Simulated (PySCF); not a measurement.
PySCF job for Al(CF3)(Me)2 (C3H6AlF3), SMILES [CH3][Al]([CH3])[C](F)(F)F, PBE/def2-TZVP. Geometry optimised at ωB97X-D3(BJ)/def2-SVP.

```python
import numpy as np
from pyscf import gto, scf, dft, lo
from pyscf.data import radii
from pyscf.prop.polarizability import rks as pol

mol = gto.M(
    atom='''
    Al   -0.05450064    0.25346346    0.98054227
    C     0.01063990   -0.28455751   -0.96740815
    F    -1.10461548    0.03659612   -1.66991665
    F     0.21436042   -1.60988486   -1.17210724
    F     1.04403832    0.35523574   -1.58907518
    C    -1.09047046    1.85261908    1.37279773
    H    -0.59514946    2.73545305    0.92915680
    H    -1.21314984    2.04884322    2.44984758
    H    -2.09281634    1.80295637    0.91399691
    C     1.00079038   -0.84572319    2.18990201
    H     0.92922811   -0.53809609    3.24523587
    H     2.06651229   -0.80887825    1.90083282
    H     0.70407552   -1.90685684    2.12202268
    ''',
    basis='def2-TZVP',
    charge=0,
    spin=0,
    max_memory=1600,
    verbose=4,
)
mf = dft.RKS(mol, xc='pbe').density_fit(auxbasis='def2-universal-jkfit')
mf.grids.level = 3
mf.conv_tol = 1e-10
mf.max_cycle = 100
mf.kernel()
mf.analyze()

dm = mf.make_rdm1()
dma, dmb = (dm[0], dm[1]) if dm.ndim == 3 else (dm / 2, dm / 2)
S, Zs, sl = mol.intor('int1e_ovlp'), mol.atom_charges(), mol.aoslice_by_atom()[:, 2:]
def atom_sum(d, blocks=sl):
    return np.array([d[p0:p1].sum() for p0, p1 in blocks])
pop = {'Mulliken': (atom_sum(np.diag(dma @ S)), atom_sum(np.diag(dmb @ S)))}
for name, c in (('lowdin', lo.orth_ao(mol, 'lowdin', pre_orth_ao=None)), ('meta_lowdin', lo.orth_ao(mol, 'meta_lowdin'))):
    c = S @ c
    pop[name] = (atom_sum(np.diag(c.T @ dma @ c)), atom_sum(np.diag(c.T @ dmb @ c)))
orbo = mf.mo_coeff[:, mf.mo_occ > 0]
c = S @ lo.vec_lowdin(lo.iao.iao(mol, orbo), S)
ref = lo.iao.reference_mol(mol).aoslice_by_atom()[:, 2:]
pop['IAO'] = (atom_sum(np.diag(c.T @ dma @ c), ref), atom_sum(np.diag(c.T @ dmb @ c), ref))
for name, (a, b) in pop.items():
    print(name, 'charges', (Zs - a - b).round(4), 'spin', (a - b).round(4))
PS, RS = (dma + dmb) @ S, (dma - dmb) @ S
mayer = np.array([[(PS[a:b, c:d] * PS[c:d, a:b].T + RS[a:b, c:d] * RS[c:d, a:b].T).sum() for c, d in sl] for a, b in sl])
c = S @ lo.orth_ao(mol, 'lowdin', pre_orth_ao=None)
wa, wb = c.T @ dma @ c, c.T @ dmb @ c
wiberg = np.array([[2 * (wa[a:b, e:f]**2 + wb[a:b, e:f]**2).sum() for e, f in sl] for a, b in sl])
for i in range(mol.natm):
    for j in range(i):
        if max(mayer[i, j], wiberg[i, j]) > 0.1:
            print(f'bond order {mol.atom_symbol(j)}{j + 1}-{mol.atom_symbol(i)}{i + 1}: Mayer {mayer[i, j]:.3f}, Wiberg (Lowdin) {wiberg[i, j]:.3f}')
# multipoles about the centre of nuclear charge
Zn = np.array([gto.charge(mol.atom_pure_symbol(i)) for i in range(mol.natm)])
O = Zn @ mol.atom_coords() / Zn.sum()
R = mol.atom_coords() - O
with mol.with_common_orig(O):
    r, rr = mol.intor('int1e_r'), mol.intor('int1e_rr').reshape(3, 3, mol.nao, mol.nao)
dip = (Zs @ R - np.einsum('xij,ij->x', r, dma + dmb)) * 2.541746473
q2 = np.einsum('a,ax,ay->xy', Zs, R, R) - np.einsum('xyij,ij->xy', rr, dma + dmb)
quad = (1.5 * q2 - 0.5 * np.trace(q2) * np.eye(3)) * 1.3450342
print('dipole / D', dip.round(4), 'traceless quadrupole (Buckingham) / D A', quad.round(4))
# charges fitted to the electrostatic potential on shells of 1.4 to 2.0 van der Waals radii
rv = radii.VDW[Zn]
leb = dft.LebedevGrid.MakeAngularGrid(50)[:, :3]
pts = np.vstack([p for s in (1.4, 1.6, 1.8, 2.0) for i in range(mol.natm) for p in [mol.atom_coord(i) + s * rv[i] * leb]
                 for p in [p[(np.linalg.norm(p[:, None] - mol.atom_coords(), axis=2) >= s * rv - 1e-6).all(1)]]])
A = 1 / np.linalg.norm(pts[:, None] - mol.atom_coords(), axis=2)
V = A @ Zs - np.hstack([np.einsum('gij,ij->g', mol.intor('int1e_grids', grids=p), dma + dmb) for p in np.array_split(pts, 40)])
n = mol.natm
esp = np.linalg.solve(np.block([[A.T @ A, np.ones((n, 1))], [np.ones((1, n)), np.zeros((1, 1))]]), np.r_[A.T @ V, mol.charge])[:n]
print('ESP charges', esp.round(4))
p = pol.Polarizability(mf)
p.max_cycle_cphf = 60
try:
    alpha = p.polarizability()
except RuntimeError as err:
    print('polarisability failed:', err)
```

Program output:

```
PySCF version 2.14.0

[INPUT] verbose = 4
[INPUT] num. atoms = 13
[INPUT] num. electrons = 64
[INPUT] charge = 0
[INPUT] spin (= nelec alpha-beta = 2S) = 0
[INPUT] symmetry False subgroup None
[INPUT] Mole.unit = angstrom
[INPUT] Symbol           X                Y                Z      unit          X                Y                Z       unit  Magmom
[INPUT]  1 Al    -0.054500640000   0.253463460000   0.980542270000 AA   -0.102991283214   0.478976521985   1.852956343859 Bohr   0.0
[INPUT]  2 C      0.010639900000  -0.284557510000  -0.967408150000 AA    0.020106496993  -0.537735760588  -1.828136454172 Bohr   0.0
[INPUT]  3 F     -1.104615480000   0.036596120000  -1.669916650000 AA   -2.087420730155   0.069156644022  -3.155685119351 Bohr   0.0
[INPUT]  4 F      0.214360420000  -1.609884860000  -1.172107240000 AA    0.405082485747  -3.042241477484  -2.214961672220 Bohr   0.0
[INPUT]  5 F      1.044038320000   0.355235740000  -1.589075180000 AA    1.972946488351   0.671298258257  -3.002916881544 Bohr   0.0
[INPUT]  6 C     -1.090470460000   1.852619080000   1.372797730000 AA   -2.060690516328   3.500942674344   2.594211734125 Bohr   0.0
[INPUT]  7 H     -0.595149460000   2.735453050000   0.929156800000 AA   -1.124669482583   5.169257091106   1.755851878777 Bohr   0.0
[INPUT]  8 H     -1.213149840000   2.048843220000   2.449847580000 AA   -2.292520945660   3.871752557972   4.629540973128 Bohr   0.0
[INPUT]  9 H     -2.092816340000   1.802956370000   0.913996910000 AA   -3.954849711615   3.407093753840   1.727203838599 Bohr   0.0
[INPUT] 10 C      1.000790380000  -0.845723190000   2.189902010000 AA    1.891219726299  -1.598185206294   4.138315038535 Bohr   0.0
[INPUT] 11 H      0.929228110000  -0.538096090000   3.245235870000 AA    1.755986635147  -1.016854238799   6.132607003915 Bohr   0.0
[INPUT] 12 H      2.066512290000  -0.808878250000   1.900832820000 AA    3.905142261148  -1.528558360617   3.592053438385 Bohr   0.0
[INPUT] 13 H      0.704075520000  -1.906856840000   2.122022680000 AA    1.330509903811  -3.603437186354   4.010041695316 Bohr   0.0

nuclear repulsion = 376.63658199417
number of shells = 103
number of NR pGTOs = 387
number of NR cGTOs = 259
basis = def2-TZVP
ecp = {}


[settings echo left out]
init E= -659.855658170588
  HOMO = -0.29957535654253  LUMO = -0.0893226260306483  gap/eV = 5.72127
cycle= 1 E= -659.295227061069  delta_E= 0.56  |g|= 1.07  |ddm|= 2.81
  HOMO = -0.16247867904386  LUMO = -0.0649306831263345  gap/eV = 2.65442
cycle= 2 E= -658.749056301378  delta_E= 0.546  |g|= 2.01  |ddm|= 1.86
  HOMO = -0.229832170790652  LUMO = -0.0669919579685274  gap/eV = 4.43111
cycle= 3 E= -659.508413202255  delta_E= -0.759  |g|= 0.184  |ddm|= 1.27
  HOMO = -0.250567340597753  LUMO = -0.074458976136929  gap/eV = 4.79215
cycle= 4 E= -659.514418398387  delta_E= -0.00601  |g|= 0.0831  |ddm|= 0.17
  HOMO = -0.248911072473926  LUMO = -0.0728277114665035  gap/eV = 4.79147
cycle= 5 E= -659.515794757005  delta_E= -0.00138  |g|= 0.0207  |ddm|= 0.0599
  HOMO = -0.246651990448601  LUMO = -0.0724362324969334  gap/eV = 4.74065
cycle= 6 E= -659.515892864772  delta_E= -9.81e-05  |g|= 0.00656  |ddm|= 0.021
  HOMO = -0.246712079814981  LUMO = -0.0724264952749544  gap/eV = 4.74255
cycle= 7 E= -659.515898418994  delta_E= -5.55e-06  |g|= 0.00268  |ddm|= 0.00442
  HOMO = -0.246787742245697  LUMO = -0.0724440029548434  gap/eV = 4.74413
cycle= 8 E= -659.515899484575  delta_E= -1.07e-06  |g|= 0.000529  |ddm|= 0.00165
  HOMO = -0.246778423112749  LUMO = -0.0724704027215076  gap/eV = 4.74316
cycle= 9 E= -659.515899533151  delta_E= -4.86e-08  |g|= 0.000102  |ddm|= 0.000426
  HOMO = -0.246777244506288  LUMO = -0.0724614916035448  gap/eV = 4.74337
cycle= 10 E= -659.515899535935  delta_E= -2.78e-09  |g|= 1.88e-05  |ddm|= 0.000117
  HOMO = -0.246779575000478  LUMO = -0.0724630137701008  gap/eV = 4.74340
cycle= 11 E= -659.515899536016  delta_E= -8.12e-11  |g|= 7.71e-06  |ddm|= 2.24e-05
  HOMO = -0.246778149557279  LUMO = -0.0724622843108017  gap/eV = 4.74338
Extra cycle  E= -659.515899536003  delta_E= 1.34e-11  |g|= 1.11e-05  |ddm|= 1.17e-05
converged SCF energy = -659.515899536003
**** SCF Summaries ****
Total Energy =                        -659.515899536002848
Nuclear Repulsion Energy =             376.636581994169887
One-electron Energy =                -1663.140144639906339
Two-electron Energy =                  626.987663109733717
Two-electron Coulomb Energy =          694.993186675892048
DFT Exchange-Correlation Energy =      -68.005523566158331
HOMO-LUMO gap [eV] =                     4.743376298632205
**** MO energy ****
MO #1   energy= -55.3653175310958  occ= 2
MO #2   energy= -24.2707923073669  occ= 2
MO #3   energy= -24.2692907694404  occ= 2
MO #4   energy= -24.2692615529977  occ= 2
MO #5   energy= -10.0728198899862  occ= 2
MO #6   energy= -9.87000420942856  occ= 2
MO #7   energy= -9.8699229807378   occ= 2
MO #8   energy= -3.92777700754164  occ= 2
MO #9   energy= -2.53703151604996  occ= 2
[...]
pop of  3 F 2px           1.91231
pop of  3 F 2py           1.56138
pop of  3 F 2pz           1.92589
pop of  3 F 3px           0.00256
pop of  3 F 3py           0.00170
pop of  3 F 3pz           0.00346
pop of  3 F 4px           0.00012
pop of  3 F 4py           0.00026
pop of  3 F 4pz           0.00012
pop of  3 F 3dxy          0.00158
pop of  3 F 3dyz          0.00143
pop of  3 F 3dz^2         0.00105
pop of  3 F 3dxz          0.00013
pop of  3 F 3dx2-y2       0.00297
pop of  3 F 4dxy          0.00020
pop of  3 F 4dyz          0.00016
pop of  3 F 4dz^2         0.00013
pop of  3 F 4dxz          0.00002
pop of  3 F 4dx2-y2       0.00036
pop of  3 F 4f-3          0.00012
pop of  3 F 4f-2          0.00001
pop of  3 F 4f-1          0.00008
pop of  3 F 4f+0          0.00003
pop of  3 F 4f+1          0.00001
pop of  3 F 4f+2          0.00005
pop of  3 F 4f+3          0.00008
pop of  4 F 1s            1.99995
pop of  4 F 2s            1.84570
pop of  4 F 3s            0.00443
pop of  4 F 4s            0.00064
pop of  4 F 5s            0.00005
pop of  4 F 2px           1.71012
pop of  4 F 2py           1.84675
pop of  4 F 2pz           1.84529
pop of  4 F 3px           0.00214
pop of  4 F 3py           0.00272
pop of  4 F 3pz           0.00261
pop of  4 F 4px           0.00022
pop of  4 F 4py           0.00016
pop of  4 F 4pz           0.00013
pop of  4 F 3dxy          0.00201
pop of  4 F 3dyz          0.00090
pop of  4 F 3dz^2         0.00094
pop of  4 F 3dxz          0.00179
pop of  4 F 3dx2-y2       0.00129
pop of  4 F 4dxy          0.00025
pop of  4 F 4dyz          0.00011
pop of  4 F 4dz^2         0.00011
pop of  4 F 4dxz          0.00021
pop of  4 F 4dx2-y2       0.00017
pop of  4 F 4f-3          0.00008
pop of  4 F 4f-2          0.00009
pop of  4 F 4f-1          0.00002
pop of  4 F 4f+0          0.00004
pop of  4 F 4f+1          0.00004
pop of  4 F 4f+2          0.00005
pop of  4 F 4f+3          0.00005
pop of  5 C 1s            1.99985
pop of  5 C 2s            1.09165
pop of  5 C 3s            0.00117
pop of  5 C 4s            0.00298
pop of  5 C 5s            0.00028
pop of  5 C 2px           1.17363
pop of  5 C 2py           1.24692
pop of  5 C 2pz           1.13250
pop of  5 C 3px           0.00106
pop of  5 C 3py           0.00188
pop of  5 C 3pz           0.00150
pop of  5 C 4px           0.00008
pop of  5 C 4py           0.00013
pop of  5 C 4pz           0.00042
pop of  5 C 3dxy          0.00042
pop of  5 C 3dyz          0.00029
pop of  5 C 3dz^2         0.00075
pop of  5 C 3dxz          0.00058
pop of  5 C 3dx2-y2       0.00018
pop of  5 C 4dxy          0.00015
pop of  5 C 4dyz          0.00025
pop of  5 C 4dz^2         0.00023
pop of  5 C 4dxz          0.00014
pop of  5 C 4dx2-y2       0.00038
pop of  5 C 4f-3          0.00002
pop of  5 C 4f-2          0.00007
pop of  5 C 4f-1          0.00010
pop of  5 C 4f+0          0.00094
pop of  5 C 4f+1          0.00005
pop of  5 C 4f+2          0.00003
pop of  5 C 4f+3          0.00067
pop of  6 H 1s            0.85200
pop of  6 H 2s            0.00348
pop of  6 H 3s            0.00220
pop of  6 H 2px           0.00022
pop of  6 H 2py           0.00047
pop of  6 H 2pz           0.00013
pop of  7 H 1s            0.86153
pop of  7 H 2s            0.00363
pop of  7 H 3s            0.00222
pop of  7 H 2px           0.00009
pop of  7 H 2py           0.00019
pop of  7 H 2pz           0.00047
pop of  8 H 1s            0.85232
pop of  8 H 2s            0.00370
pop of  8 H 3s            0.00228
pop of  8 H 2px           0.00043
pop of  8 H 2py           0.00022
pop of  8 H 2pz           0.00013
pop of  9 C 1s            1.99985
pop of  9 C 2s            1.09166
pop of  9 C 3s            0.00117
pop of  9 C 4s            0.00298
pop of  9 C 5s            0.00028
pop of  9 C 2px           1.18006
pop of  9 C 2py           1.18676
pop of  9 C 2pz           1.18603
pop of  9 C 3px           0.00118
pop of  9 C 3py           0.00145
pop of  9 C 3pz           0.00183
pop of  9 C 4px           0.00009
pop of  9 C 4py           0.00019
pop of  9 C 4pz           0.00035
pop of  9 C 3dxy          0.00029
pop of  9 C 3dyz          0.00050
pop of  9 C 3dz^2         0.00054
pop of  9 C 3dxz          0.00045
pop of  9 C 3dx2-y2       0.00043
pop of  9 C 4dxy          0.00007
pop of  9 C 4dyz          0.00009
pop of  9 C 4dz^2         0.00049
pop of  9 C 4dxz          0.00007
pop of  9 C 4dx2-y2       0.00043
pop of  9 C 4f-3          0.00015
pop of  9 C 4f-2          0.00004
pop of  9 C 4f-1          0.00049
pop of  9 C 4f+0          0.00052
pop of  9 C 4f+1          0.00008
pop of  9 C 4f+2          0.00006
pop of  9 C 4f+3          0.00053
pop of  10 H 1s           0.86172
pop of  10 H 2s           0.00363
pop of  10 H 3s           0.00222
pop of  10 H 2px          0.00011
pop of  10 H 2py          0.00015
pop of  10 H 2pz          0.00049
pop of  11 H 1s           0.85208
pop of  11 H 2s           0.00354
pop of  11 H 3s           0.00222
pop of  11 H 2px          0.00049
pop of  11 H 2py          0.00015
pop of  11 H 2pz          0.00016
pop of  12 H 1s           0.85219
pop of  12 H 2s           0.00362
pop of  12 H 3s           0.00225
pop of  12 H 2px          0.00017
pop of  12 H 2py          0.00050
pop of  12 H 2pz          0.00012
 [note: PySCF takes these on meta-Lowdin orbitals]
 ** Mulliken atomic charges  **
charge of    0Al =      0.81333
charge of    1C =      0.47246
charge of    2F =     -0.26351
charge of    3F =     -0.26332
charge of    4F =     -0.26905
charge of    5C =     -0.65930
charge of    6H =      0.14151
charge of    7H =      0.13188
charge of    8H =      0.14093
charge of    9C =     -0.65911
charge of   10H =      0.13168
charge of   11H =      0.14135
charge of   12H =      0.14115
Dipole moment(X, Y, Z, Debye): -0.18588,  0.68245,  2.76053
Mulliken charges [ 0.4595  0.2342 -0.1487 -0.1484 -0.1537 -0.5582  0.146   0.1407  0.15
 -0.5571  0.1406  0.1469  0.1483] spin [0. 0. 0. 0. 0. 0. 0. 0. 0. 0. 0. 0. 0.]
lowdin charges [ 0.308  -0.7528  0.1818  0.1821  0.1729 -0.4823  0.1496  0.1393  0.1473
 -0.4822  0.1392  0.1493  0.1478] spin [0. 0. 0. 0. 0. 0. 0. 0. 0. 0. 0. 0. 0.]
meta_lowdin charges [ 0.8133  0.4725 -0.2635 -0.2633 -0.269  -0.6593  0.1415  0.1319  0.1409
 -0.6591  0.1317  0.1414  0.1412] spin [0. 0. 0. 0. 0. 0. 0. 0. 0. 0. 0. 0. 0.]
IAO charges [ 1.0219  0.4422 -0.2711 -0.2709 -0.2775 -0.8216  0.1696  0.1602  0.1694
 -0.8213  0.16    0.1695  0.1695] spin [0. 0. 0. 0. 0. 0. 0. 0. 0. 0. 0. 0. 0.]
bond order Al1-C2: Mayer 0.841, Wiberg (Lowdin) 0.870
bond order Al1-F3: Mayer 0.037, Wiberg (Lowdin) 0.125
bond order C2-F3: Mayer 1.107, Wiberg (Lowdin) 1.761
bond order Al1-F4: Mayer 0.037, Wiberg (Lowdin) 0.125
bond order C2-F4: Mayer 1.107, Wiberg (Lowdin) 1.762
bond order Al1-F5: Mayer 0.066, Wiberg (Lowdin) 0.150
bond order C2-F5: Mayer 1.067, Wiberg (Lowdin) 1.734
bond order Al1-C6: Mayer 1.025, Wiberg (Lowdin) 1.185
bond order Al1-H7: Mayer 0.033, Wiberg (Lowdin) 0.122
bond order C6-H7: Mayer 0.929, Wiberg (Lowdin) 0.876
bond order Al1-H8: Mayer 0.017, Wiberg (Lowdin) 0.109
bond order C6-H8: Mayer 0.939, Wiberg (Lowdin) 0.889
bond order Al1-H9: Mayer 0.024, Wiberg (Lowdin) 0.117
bond order C6-H9: Mayer 0.935, Wiberg (Lowdin) 0.880
bond order Al1-C10: Mayer 1.025, Wiberg (Lowdin) 1.185
bond order Al1-H11: Mayer 0.016, Wiberg (Lowdin) 0.109
bond order C10-H11: Mayer 0.939, Wiberg (Lowdin) 0.889
bond order Al1-H12: Mayer 0.031, Wiberg (Lowdin) 0.121
bond order C10-H12: Mayer 0.931, Wiberg (Lowdin) 0.876
bond order Al1-H13: Mayer 0.026, Wiberg (Lowdin) 0.118
bond order C10-H13: Mayer 0.934, Wiberg (Lowdin) 0.880
dipole / D [-0.1859  0.6824  2.7605] traceless quadrupole (Buckingham) / D A [[ 2.1354  2.6698 -0.7409]
 [ 2.6698  0.2713 -0.8366]
 [-0.7409 -0.8366 -2.4067]]
ESP charges [ 0.8491  0.1473 -0.1563 -0.1545 -0.1583 -0.7209  0.1536  0.1568  0.1492
 -0.7416  0.1618  0.1573  0.1565]
Isotropic polarizability 65.7714938905
Polarizability anisotropy 5.42628242222
 [note: PySCF takes this from the diagonal elements only; the off-diagonal ones are large in this frame (xy -8.58, xz 2.35, yz -0.22 bohr^3), so the true, rotation-invariant anisotropy is much larger]
```

The run converged.

Cost: around 110 core-seconds (rough).
